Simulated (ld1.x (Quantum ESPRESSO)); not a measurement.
Pseudopotential generation for francium (Fr): TM, PBE, scalar-relativistic.

- Element: Fr (Z = 87)
- Generator: ld1.x (Quantum ESPRESSO) 7.5
- Type: norm-conserving Troullier–Martins (Kleinman–Bylander form)
- Functional: PBE
- Relativity: scalar-relativistic
- Frozen core: [Xe] 4f14 5d10 6s2
- Valence charge: 7
- Reference configuration: 6p6 6d0 7s0 7p0 (charge +1)
- Partial waves: 7s (bound, empty): rc 4.20 bohr; 6p (bound): rc 2.40 bohr; 6d (bound, empty): rc 4.20 bohr
- Local potential: all-electron potential smoothed inside 4.05 bohr (lloc = -2)
- Core correction: Bessel-smoothed model core inside 1.45 bohr

Calculated quality:

| Quantity | Value |
| --- | --- |
| Cutoffs needed | 18 Ry and 35 Ry (the cutoffs (Ry, on a coarse ladder) from which the occupation-weighted sum of valence levels, in a spherical-Bessel basis at the reference potential, stays within 10 and 1 mRy of its value at 400 Ry) |
| Ghost test | no extra level below or beside the all-electron valence levels (s, p, d, f tested) (spherical-Bessel basis up to 400 Ry, 20 bohr box) |
| Largest excitation error | -127 meV (all-electron minus pseudo) for 6p5 6d0 7s1 7p0, out of 6 test configurations |

Generation and tests took about 2.1 s on one core of a shared server CPU.
